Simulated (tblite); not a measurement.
C5H3F2S2 (charge -1).
Z-matrix (Å and degrees, GFN2-xTB geometry), rows numbered from 1:
```
F 
C   1  1.3810
F   2  1.3810  1  102.72
C   2  1.4640  1  113.54  3   122.98
C   4  1.3712  2  129.16  1   -58.57
C   5  1.3926  4  113.85  2  -179.86
C   6  1.3838  5  114.90  4     0.02
S   7  1.6673  6  128.42  5   179.93
S   4  1.7503  2  119.85  1   121.61
H   2  1.0993  1  106.87  3  -112.26
H   5  1.0785  4  122.27  2     0.16
H   6  1.0765  5  124.18  4  -179.98
```

All values are computed: GFN2-xTB (tblite) harmonic vibrations without scaling, gas phase. Errors from tens to a few hundred cm⁻¹ against measured bands are possible. One conformer, not necessarily the lowest.

Harmonic wavenumbers (cm⁻¹): 40.3, 74.6, 144.6, 183.5, 254.0, 299.1, 365.1, 444.1, 478.9, 525.6, 526.1, 594.9, 679.2, 754.8, 806.3, 830.2, 877.9, 925.6, 954.5, 1069.9, 1143.2, 1185.9, 1241.2, 1298.3, 1345.3, 1445.5, 1528.2, 2908.7, 3085.0, 3113.9.

A = 3496, B = 585.2, C = 549.5 MHz; mass 164.964 u (most abundant isotopes); point group Cs, symmetry number 1.

Question: Zero-point energy?

Answer: Half the sum of the wavenumbers: 14562 cm⁻¹ = 41.63 kcal/mol.

Question: What is S at 350 K and 1 bar for an ideal gas of classical rigid rotors and harmonic oscillators?

Answer: Translation 42.03, rotation 30.52, vibration 27.55: S = 100.1 cal/(mol K).

Question: And Cp and H(350 K) − H(0)?

Answer: Cp = 36.05 cal/(mol K), of which vibrations give 28.10 (their classical limit is 30 R = 59.6); H(350 K) − H(0) = 7.81 kcal/mol without the zero-point energy, 5.02 from vibrations.

Question: What must be added to the electronic energy to get the Gibbs energy at 350 K and 1 bar?

Answer: ZPE + [H(350 K) − H(0)] − T·S = 41.63 + 7.81 − 35.04 = 14.40 kcal/mol.

Question: How do the functions run with temperature in this model?

Answer: 
```json
{"T (K)": "150", "S (cal/(mol K))": "76.9", "Cp (cal/(mol K))": "20.3", "H − H(0) (kcal/mol)": "2.11", "G − H(0) (kcal/mol)": "-9.43", "ln q(vib)": "2.51"}
{"T (K)": "250", "S (cal/(mol K))": "89.2", "Cp (cal/(mol K))": "28.7", "H − H(0) (kcal/mol)": "4.56", "G − H(0) (kcal/mol)": "-17.75", "ln q(vib)": "4.57"}
{"T (K)": "298.15", "S (cal/(mol K))": "94.6", "Cp (cal/(mol K))": "32.4", "H − H(0) (kcal/mol)": "6.03", "G − H(0) (kcal/mol)": "-22.18", "ln q(vib)": "5.57"}
{"T (K)": "400", "S (cal/(mol K))": "105.1", "Cp (cal/(mol K))": "39.2", "H − H(0) (kcal/mol)": "9.69", "G − H(0) (kcal/mol)": "-32.36", "ln q(vib)": "7.67"}
{"T (K)": "600", "S (cal/(mol K))": "122.9", "Cp (cal/(mol K))": "48.3", "H − H(0) (kcal/mol)": "18.52", "G − H(0) (kcal/mol)": "-55.22", "ln q(vib)": "11.65"}
{"T (K)": "900", "S (cal/(mol K))": "144.0", "Cp (cal/(mol K))": "55.6", "H − H(0) (kcal/mol)": "34.21", "G − H(0) (kcal/mol)": "-95.40", "ln q(vib)": "17.05"}
```

q(vib) and H(0) count from the zero-point level.

Hindered rotation and anharmonicity are outside this model. Other conformers, if any are populated, would add a mixing term that is left out.

On an Arm Neoverse V2 with one thread, no GPU (shared host), this took 0.36 s. The figure is for the frequency step alone.
